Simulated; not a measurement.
Isolated molecules relaxed with PBE0-D4/def2-TZVP; ΔE leaves out vibrations. CCSD(T)/CBS is the MP2 limit (def2-TZVPP, def2-QZVPP) plus CCSD(T) − MP2 in def2-TZVPP, frozen cores. Double bonds are as drawn, so ΔE can hold a change between cis and trans. DFT in def2-TZVPP. B3LYP here is the variant with VWN-RPA as its local correlation; programs differ in this. Each species was taken in one conformer, which may not be the lowest.

Reaction (formal exchange of groups at a C–C bond): `C/C=C/C(F)F` + `F/C=C/C(F)F` → `F/C(=C/C(F)F)C(F)F` + `C=CC`

Is it downhill or uphill in electronic energy at CCSD(T)/CBS, and by how much? (Best estimate.)

The program gave: Uphill: ΔE = +0.22 eV.

What do these levels give: revPBE-D4, r2SCAN-D4, B97M-V, PBE0-D4, CAM-B3LYP-D4, PBE0, B3LYP, CAM-B3LYP, HF/def2-SVP, CCSD(T)/def2-TZVPP, HF/def2-QZVPP, MP2/CBS(def2)? (Best estimate.)

The calculation gave: revPBE-D4 0.19, r2SCAN-D4 0.21, B97M-V 0.20, PBE0-D4 0.22, CAM-B3LYP-D4 0.22, PBE0 0.24, B3LYP 0.23, CAM-B3LYP 0.23, HF/def2-SVP 0.28, CCSD(T)/def2-TZVPP 0.21, HF/def2-QZVPP 0.27, MP2/CBS(def2) 0.24 eV.

Largest T1 diagnostic among the species: 0.012.

In def2-TZVPP, CCSD(T) changes the Hartree–Fock value by −0.06 eV (the triples alone add −0.01 eV) and MP2 changes it by −0.04 eV. Leaving LDA and LC-ωPBE aside and taking each functional with its dispersion term where it has one, the values, not all of them listed here, spread over 0.05 eV, from BLYP-D4 to PBE-QIDH. From BLYP to BHLYP (50 % exact exchange), in def2-TZVPP and without D4, ΔE moves by +0.03 eV.

Wall times of runs on species here (9 to 12 atoms): revPBE-D4/def2-TZVPP single point (4 runs), 0.8 to 11 s each on 2 to 4 threads, plus one NVIDIA H100 GPU for one of the runs; PBE0-D4/def2-TZVP vibrational analysis (4 runs), 38 s to 2.9 min each on 2 to 4 threads, plus one NVIDIA H100 GPU for one of the runs. They ran on various AMD EPYC and Arm Neoverse processors (where recorded). Some hosts and some GPUs were shared, so the times are rough. The program was a development build.
